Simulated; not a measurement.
All-electron atom: In3+ in [Ar] 3d10 4s2 4p5.5 4d10 5s0.5 (fractional occupations, a model configuration). All-electron calculation, Dirac Kohn-Sham, PBEsol, spin-unpolarised, spherical densities, finite nucleus; open shells fill j = l - 1/2 first; Fermi nuclear charge, rms radius 4.6156 fm. Program: a radial shooting solver on a logarithmic mesh with Libxc functionals.

Spin-orbit splittings of the eigenvalues, e(l+1/2) - e(l-1/2), with zeta = 2 splitting/(2l+1) and mean radii in bohr:

| shell | occ. | splitting (eV) | zeta (eV) | <r> j=l-1/2 | <r> j=l+1/2 |
|---|---|---|---|---|---|
| 2p | 6 | 210.7 | 140.5 | 0.1085 | 0.1137 |
| 3p | 6 | 38.07 | 25.38 | 0.3395 | 0.3506 |
| 3d | 10 | 7.803 | 3.121 | 0.3223 | 0.3259 |
| 4p | 5.5 | 6.757 | 4.504 | 0.8959 | 0.9254 |
| 4d | 10 | 0.9213 | 0.3685 | 1.124 | 1.137 |
| 5p | 0 | 0.7926 | 0.5284 | 2.514 | 2.585 |

The run behind this took 0.14 s (wall time) on one thread (processor not recorded).
